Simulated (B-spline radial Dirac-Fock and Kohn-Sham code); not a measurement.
## Electron momentum distribution of Md¹²⁺: Compton profiles

System: mendelevium as Md¹²⁺, configuration [Xe] 4f14 5d10 5f7 6s2 6p2.

These are calculated numbers from a B-spline atomic structure program; the model is the impulse approximation on Dirac-Fock densities. pz is in atomic units of momentum; subshell profiles are per electron, for a selection of subshells; open shells are spread over both j values by their weights.

```tsv
pz	J total	J 4d3/2	J 5d3/2	J 6p1/2	J 6p3/2
0	6.757	0.0506	0.113	0.251	0.278
0.2	6.730	0.0506	0.113	0.251	0.278
0.3	6.696	0.0506	0.113	0.251	0.278
0.4	6.649	0.0506	0.113	0.250	0.276
0.5	6.591	0.0506	0.113	0.248	0.274
0.6	6.521	0.0506	0.113	0.246	0.269
0.8	6.355	0.0506	0.113	0.235	0.253
1	6.163	0.0506	0.113	0.218	0.228
1.2	5.959	0.0506	0.113	0.193	0.193
1.4	5.756	0.0506	0.113	0.164	0.155
1.6	5.561	0.0506	0.112	0.133	0.118
1.8	5.377	0.0506	0.110	0.103	0.0850
2	5.204	0.0506	0.108	0.0766	0.0600
2.5	4.778	0.0505	0.0996	0.0356	0.0298
3	4.315	0.0503	0.0862	0.0233	0.0257
4	3.337	0.0492	0.0527	0.0211	0.0200
5	2.593	0.0466	0.0254	0.0125	0.00835
7	1.850	0.0366	0.00652	0.00286	0.00300
10	1.224	0.0176	0.00527	0.00210	0.00155
15	0.6239	0.00329	0.00120	0.000327	0.000333
20	0.3609	0.00215	0.000437	0.000264	0.000237
30	0.1489	0.00135	0.000311	5.50e-05	3.05e-05
40	0.07315	0.000474	0.000114	1.63e-05	2.31e-05
60	0.02451	5.12e-05	1.24e-05	1.23e-05	1.01e-05
100	0.006140	1.53e-06	< 1e-6	2.47e-06	< 1e-6
```

J(0) = 6.757. The 6s1/2 subshell gives the largest part, 11 %.

Mean momentum ⟨p⟩ by subshell (a.u.): 1s1/2 135, 2s1/2 47.9, 2p1/2 61.5, 2p3/2 46.2, 3s1/2 23.2, 3p1/2 27.6, 3p3/2 23.0, 3d3/2 27.6, 3d5/2 26.4, 4s1/2 12.5, 4p1/2 14.1, 4p3/2 12.3, 4d3/2 13.8, 4d5/2 13.3, 4f5/2 14.8, 4f7/2 14.5, 5s1/2 6.55, 5p1/2 7.07, 5p3/2 6.21, 5d3/2 6.52, 5d5/2 6.27, 5f5/2 5.93, 5f7/2 5.82, 6s1/2 3.38, 6p1/2 3.54, 6p3/2 3.16.
